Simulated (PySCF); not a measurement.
Start geometry of `c1c(B(F)F)n(c(SC)c1)C` from GFN2-xTB (Å):
```
atom  x, y, z in Å
C1     3.296    0.283   -0.599
S2     2.006   -0.988   -0.511
C3     0.600    0.004   -0.185
C4     0.465    1.384   -0.162
C5    -0.865    1.644    0.147
C6    -1.529    0.428    0.308
B7    -2.999    0.238    0.641
F8    -3.606   -0.937    0.785
F9    -3.809    1.274    0.820
N10   -0.589   -0.564    0.103
C11   -0.841   -1.977    0.142
H12    3.112    0.931   -1.450
H13    3.313    0.847    0.328
H14    4.234   -0.248   -0.733
H15    1.232    2.109   -0.345
H16   -1.319    2.609    0.248
H17   -1.228   -2.327   -0.818
H18    0.090   -2.502    0.358
H19   -1.573   -2.201    0.915
```

Question: What comes out of this run: PBE0-D3(BJ)/def2-SVP geometry optimisation, gas phase in PySCF?

Answer: 
```
atom  x, y, z in Å
C1     3.2359    0.2981   -0.7388
S2     1.9170   -0.9260   -0.6875
C3     0.5680    0.0972   -0.2470
C4     0.4454    1.4869   -0.2182
C5    -0.8652    1.7577    0.2055
C6    -1.5248    0.5486    0.4244
B7    -2.9644    0.3784    0.8860
F8    -3.5518   -0.8054    1.0520
F9    -3.7095    1.4422    1.1552
N10   -0.6097   -0.4590    0.1427
C11   -0.8568   -1.8795    0.2063
H12    3.0726    1.0263   -1.5456
H13    3.3293    0.8158    0.2263
H14    4.1592   -0.2599   -0.9436
H15    1.2176    2.2069   -0.4752
H16   -1.3131    2.7399    0.3464
H17   -1.1667   -2.2782   -0.7731
H18    0.0615   -2.3959    0.5218
H19   -1.6491   -2.0831    0.9337
```

The energy falls by 5.5 kJ/mol over 12 energy and gradient evaluations, the largest force component goes from 0.0132 to 2.3e-04 Eh/bohr, and the atoms move by 0.083 Å rms after alignment. Among the bonds, C4–H15 and C5–H16 change most and about equally (+0.016 to +0.017 Å). Bonds longer at the end by more than 0.005 Å: 13 of 19; shorter: 1. Among the angles that change most is F8–B7–F9, from 113.3° to 116.1°. Among the dihedrals that turn most is C6–N10–C11–H18, from -157° to -147°. Rotational constants go from 2361, 512.5, 423.7 to 2326, 514.1, 424.2 MHz. The orientation of the end geometry is arbitrary; only internal coordinates are fixed.

The run used 198 basis functions and 80 SCF cycles in all. Hardware: one thread of an AMD EPYC 7R43, on a shared host. Cost: 4.1 min of wall time, 0.94 GiB resident at most.

Stationary, but not proved a minimum. The numbers are those of one conformer.
